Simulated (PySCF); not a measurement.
A PySCF script (with the pyscf-properties extension) for the NMR shieldings of `O[Si@]1(N([SiH3])[SiH3])C=CO1`, C₂H₉NO₂Si₃, on a GFN2-xTB geometry:

```python
import basis_set_exchange as bse
import numpy as np
from pyscf import gto, dft
from pyscf.prop import nmr

atoms = """
O     0.169883    2.250411   -0.183610
Si   -0.482196    0.780515    0.015836
N     0.829892   -0.312403    0.129803
Si    2.361231    0.287959   -0.463022
Si    0.496075   -1.885214    0.812439
C    -2.129519    0.291128   -0.775480
C    -2.610174    0.328584    0.463187
O    -1.592332    0.710425    1.310374
H    -0.373358    3.024440   -0.048164
H     2.860441    1.338620    0.421398
H     3.253651   -0.869339   -0.462528
H     2.142615    0.793787   -1.816723
H     1.774863   -2.590656    0.808952
H    -0.488958   -2.558381   -0.041658
H    -0.022609   -1.742778    2.171910
H    -2.625852    0.020344   -1.684815
H    -3.570652    0.144586    0.912027
"""
names = dict.fromkeys(["O", "Si", "N", "C", "H"], "pcSseg-1")
basis = {el: gto.basis.parse(bse.get_basis(n, elements=[el], fmt="nwchem")) for el, n in names.items()}
mol = gto.M(atom=atoms, basis=basis, charge=0, verbose=0)
mf = dft.RKS(mol, xc="PBE0")
mf.grids.level = 2
mf.grids.alignment = dft.numint.BLKSIZE   # the property module wants whole blocks of grid points
mf.conv_tol = 1e-9
mf.kernel()

calc = nmr.RKS(mf)   # GIAO
C = mf.mo_coeff
Co = C[:, mf.mo_occ > 0]
resp = mf.gen_response(singlet=True, hermi=2)
def vind(x):   # induced exchange potential for any number of trial vectors
    d = np.einsum("pi,xij,qj->xpq", C, 2 * x.reshape(-1, C.shape[1], Co.shape[1]), Co, optimize=True)
    return np.einsum("xpq,pi,qj->xij", resp(d - d.transpose(0, 2, 1)), C, Co, optimize=True).ravel()
mo1, _ = nmr.rhf.solve_mo1(calc, with_cphf=vind)
sigma = calc.kernel(mo1)
for i, s in enumerate(sigma):   # ppm
    w = np.linalg.eigvalsh((s + s.T) / 2)
    print("%2d %-2s iso %8.1f  s11 %8.1f  s22 %8.1f  s33 %8.1f" % (i, mol.atom_pure_symbol(i), w.mean(), *w))
```

Question: Give the expected output.

Answer: 
```
 0 O  iso    275.2  s11    256.4  s22    266.0  s33    303.2
 1 Si iso    374.0  s11    346.7  s22    366.7  s33    408.6
 2 N  iso    256.8  s11    221.4  s22    248.1  s33    300.9
 3 Si iso    394.5  s11    354.3  s22    373.3  s33    456.1
 4 Si iso    395.8  s11    353.5  s22    366.5  s33    467.3
 5 C  iso     78.8  s11    -17.7  s22    115.6  s33    138.6
 6 C  iso     16.3  s11   -113.4  s22     50.0  s33    112.2
 7 O  iso    151.8  s11     83.5  s22    157.7  s33    214.2
 8 H  iso     29.0  s11     20.8  s22     23.1  s33     43.0
 9 H  iso     26.6  s11     22.8  s22     24.8  s33     32.3
10 H  iso     27.0  s11     23.4  s22     25.9  s33     31.8
11 H  iso     26.7  s11     22.9  s22     25.1  s33     32.1
12 H  iso     27.0  s11     23.4  s22     25.9  s33     31.8
13 H  iso     26.8  s11     23.2  s22     25.3  s33     32.0
14 H  iso     26.7  s11     22.9  s22     25.3  s33     32.1
15 H  iso     26.9  s11     25.2  s22     26.5  s33     28.8
16 H  iso     24.0  s11     22.5  s22     23.3  s33     26.3
```

These numbers come from an equivalent density-fitted implementation of the same equations, which agrees with the script to about 0.01 ppm for H and up to a few tenths of a ppm for heavy atoms, so last digits may differ.

Size and cost of the density-fitted run: 202 basis functions, 70 s wall time on 1 thread of an Arm Neoverse N1, shared host; peak memory 0.92 GiB.
